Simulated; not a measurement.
No2+, configuration [Rn] 5f13 7s1 (not the ground configuration).

Method: Dirac Kohn-Sham, PBEsol, spin-unpolarised, spherical densities, point nucleus; open shells fill j = l - 1/2 first; computed with a radial shooting solver on a logarithmic mesh with Libxc functionals.

Energy parts (hartree):
| part | energy |
|---|---|
| total | -36802.5518 |
| kinetic | 48517.3889 |
| electron-nucleus | -98182.5298 |
| Hartree | 13437.3682 |
| exchange-correlation | -574.7791 |

Orbitals (lengths in bohr, moments of r in powers of bohr; <r^-3> diverges for s and p1/2):
1s1/2: occ. 2; eigenvalue (hartree) -5511.472
2s1/2: occ. 2; eigenvalue (hartree) -1072.712
2p1/2: occ. 2; eigenvalue (hartree) -1036.941
2p3/2: occ. 4; eigenvalue (hartree) -798.2006; <r^-3> 51740
3s1/2: occ. 2; eigenvalue (hartree) -279.7662
3p1/2: occ. 2; eigenvalue (hartree) -263.6684
3p3/2: occ. 4; eigenvalue (hartree) -207.1774; <r^-3> 13440
3d3/2: occ. 4; eigenvalue (hartree) -183.0815; <r^-3> 2417
3d5/2: occ. 6; eigenvalue (hartree) -172.4284; <r^-3> 1738
4s1/2: occ. 2; eigenvalue (hartree) -75.83352
4p1/2: occ. 2; eigenvalue (hartree) -68.40182
4p3/2: occ. 4; eigenvalue (hartree) -52.92565; <r^-3> 3753
4d3/2: occ. 4; eigenvalue (hartree) -41.56185; <r^-3> 648.1
4d5/2: occ. 6; eigenvalue (hartree) -38.85497; <r^-3> 451.4
4f5/2: occ. 6; eigenvalue (hartree) -23.87507; <r^-3> 118.2
4f7/2: occ. 8; eigenvalue (hartree) -23.11412; <r^-3> 109.0
5s1/2: occ. 2; eigenvalue (hartree) -18.14392
5p1/2: occ. 2; eigenvalue (hartree) -15.05300
5p3/2: occ. 4; eigenvalue (hartree) -10.96505; <r^-3> 983.9
5d3/2: occ. 4; eigenvalue (hartree) -6.53614; <r^-3> 146.8
5d5/2: occ. 6; eigenvalue (hartree) -5.93703; <r^-3> 99.99
6s1/2: occ. 2; eigenvalue (hartree) -3.11387
6p1/2: occ. 2; eigenvalue (hartree) -2.17879
6p3/2: occ. 4; eigenvalue (hartree) -1.53250; <r^-3> 143.2
5f5/2: occ. 6; eigenvalue (hartree) -1.04768; <r^-3> 14.77
5f7/2: occ. 7; eigenvalue (hartree) -0.95748; <r^-3> 13.13
7s1/2: occ. 1; eigenvalue (hartree) -0.66193

The highest occupied level is 7s1/2 at -18.012 eV. The density falls to 0.001 e/bohr^3 at r = 4.05 bohr.

Timing: the calculation behind this needed 0.24 s (wall time) on one thread (processor not recorded).
